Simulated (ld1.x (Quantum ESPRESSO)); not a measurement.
Scattering properties, PAW potential for Tc (Z = 43)

Tc, PAW, made with ld1.x (Quantum ESPRESSO) 7.5 (PBE, scalar-relativistic). Core [Ar] 3d10, reference 4s2 4p6 4d5 5s1.75 5p0.25. Waves: 4s (bound): rcut 1.35, rcutus 1.50 bohr; 5s (bound): rcut 1.35, rcutus 1.50 bohr; 4p (bound): rcut 1.55, rcutus 1.85 bohr; 5p (bound): rcut 1.55, rcutus 1.85 bohr; 4d (bound): rcut 2.05, rcutus 2.55 bohr; 4d channel at 0.05 Ry: rcut 2.05, rcutus 2.55 bohr. Local part: all-electron potential smoothed inside 1.65 bohr (lloc = -1). Core correction: Bessel-smoothed model core, default radius (core density twice the valence density). Augmentation charge: BG, radius 1.45 bohr.

The phase is arctan(r·u′/u) with u = r·R(r), unwrapped; energies in Ry, scanned from -7 to 5 Ry. A pole is an energy at which the radial function vanishes at the test radius. The pseudo phase is shifted by a multiple of π to meet the all-electron one at the reference energy, and phase errors are pseudo minus all-electron; the curves can meet again beyond the range given. Levels narrower than the energy grid can be missing from the lists of poles.

Q: For each channel, where are the poles, and over which energies does the pseudopotential scatter like the atom?

A:

```
channel  radius (bohr)  reference energy (Ry)  poles, all-electron  poles, pseudo  unbroken range about the reference energy with phases within 0.05 rad  phase error 1 Ry above the reference energy (rad)
      s           2.74                  -0.39          -5.40, 1.86    -5.40, 1.83                                                              below 3.8                                             -0.001
      p           2.74                  -0.12          -3.31, 3.02    -3.31, 3.01                                                        the whole range                                             -0.001
      d           2.74                  -0.52                -0.20          -0.20                                                              below 0.4                                             +0.077
```

The ghost test of this file was not conclusive. Its overlap operator is not positive definite in a basis up to 400 Ry (lowest eigenvalue p -0.18), so the file is unfit for use: the generalised eigenproblem breaks down once the basis is large enough, and its test numbers describe a broken file.

Phases in the d channel:

```json
{"E (Ry)": "-7.00", "all-electron": "1.432", "pseudo": "1.429"}
{"E (Ry)": "-6.74", "all-electron": "1.429", "pseudo": "1.427"}
{"E (Ry)": "-6.48", "all-electron": "1.426", "pseudo": "1.424"}
{"E (Ry)": "-6.22", "all-electron": "1.423", "pseudo": "1.421"}
{"E (Ry)": "-5.96", "all-electron": "1.420", "pseudo": "1.417"}
{"E (Ry)": "-5.70", "all-electron": "1.416", "pseudo": "1.413"}
{"E (Ry)": "-5.44", "all-electron": "1.413", "pseudo": "1.409"}
{"E (Ry)": "-5.18", "all-electron": "1.408", "pseudo": "1.405"}
{"E (Ry)": "-4.92", "all-electron": "1.404", "pseudo": "1.401"}
{"E (Ry)": "-4.66", "all-electron": "1.399", "pseudo": "1.395"}
{"E (Ry)": "-4.40", "all-electron": "1.394", "pseudo": "1.390"}
{"E (Ry)": "-4.14", "all-electron": "1.388", "pseudo": "1.384"}
{"E (Ry)": "-3.88", "all-electron": "1.382", "pseudo": "1.377"}
{"E (Ry)": "-3.62", "all-electron": "1.374", "pseudo": "1.370"}
{"E (Ry)": "-3.36", "all-electron": "1.366", "pseudo": "1.361"}
{"E (Ry)": "-3.10", "all-electron": "1.357", "pseudo": "1.352"}
{"E (Ry)": "-2.84", "all-electron": "1.346", "pseudo": "1.340"}
{"E (Ry)": "-2.58", "all-electron": "1.332", "pseudo": "1.327"}
{"E (Ry)": "-2.32", "all-electron": "1.316", "pseudo": "1.311"}
{"E (Ry)": "-2.06", "all-electron": "1.296", "pseudo": "1.290"}
{"E (Ry)": "-1.80", "all-electron": "1.268", "pseudo": "1.262"}
{"E (Ry)": "-1.54", "all-electron": "1.228", "pseudo": "1.222"}
{"E (Ry)": "-1.28", "all-electron": "1.161", "pseudo": "1.155"}
{"E (Ry)": "-1.02", "all-electron": "1.018", "pseudo": "1.010"}
{"E (Ry)": "-0.76", "all-electron": "0.467", "pseudo": "0.459"}
{"E (Ry)": "-0.50", "all-electron": "-1.129", "pseudo": "-1.129"}
{"E (Ry)": "-0.24", "all-electron": "-1.540", "pseudo": "-1.540"}
{"E (Ry)": "0.02", "all-electron": "-1.673", "pseudo": "-1.673"}
{"E (Ry)": "0.28", "all-electron": "-1.751", "pseudo": "-1.755"}
{"E (Ry)": "0.54", "all-electron": "-1.815", "pseudo": "-1.770"}
{"E (Ry)": "0.80", "all-electron": "-1.880", "pseudo": "-1.839"}
{"E (Ry)": "1.06", "all-electron": "-1.960", "pseudo": "-1.895"}
{"E (Ry)": "1.32", "all-electron": "-2.071", "pseudo": "-1.958"}
{"E (Ry)": "1.58", "all-electron": "-2.245", "pseudo": "-2.035"}
{"E (Ry)": "1.84", "all-electron": "-2.556", "pseudo": "-2.137"}
{"E (Ry)": "2.10", "all-electron": "-3.095", "pseudo": "-2.280"}
{"E (Ry)": "2.36", "all-electron": "-3.698", "pseudo": "-2.491"}
{"E (Ry)": "2.62", "all-electron": "-4.081", "pseudo": "-2.801"}
{"E (Ry)": "2.88", "all-electron": "-4.290", "pseudo": "-3.201"}
{"E (Ry)": "3.14", "all-electron": "-4.413", "pseudo": "-3.592"}
{"E (Ry)": "3.40", "all-electron": "-4.493", "pseudo": "-3.887"}
{"E (Ry)": "3.66", "all-electron": "-4.550", "pseudo": "-4.086"}
{"E (Ry)": "3.92", "all-electron": "-4.592", "pseudo": "-4.220"}
{"E (Ry)": "4.18", "all-electron": "-4.625", "pseudo": "-4.313"}
{"E (Ry)": "4.44", "all-electron": "-4.653", "pseudo": "-4.381"}
{"E (Ry)": "4.70", "all-electron": "-4.676", "pseudo": "-4.433"}
{"E (Ry)": "4.96", "all-electron": "-4.697", "pseudo": "-4.473"}
```

The run behind this took 1.8 s of wall time on one thread (processor not recorded).
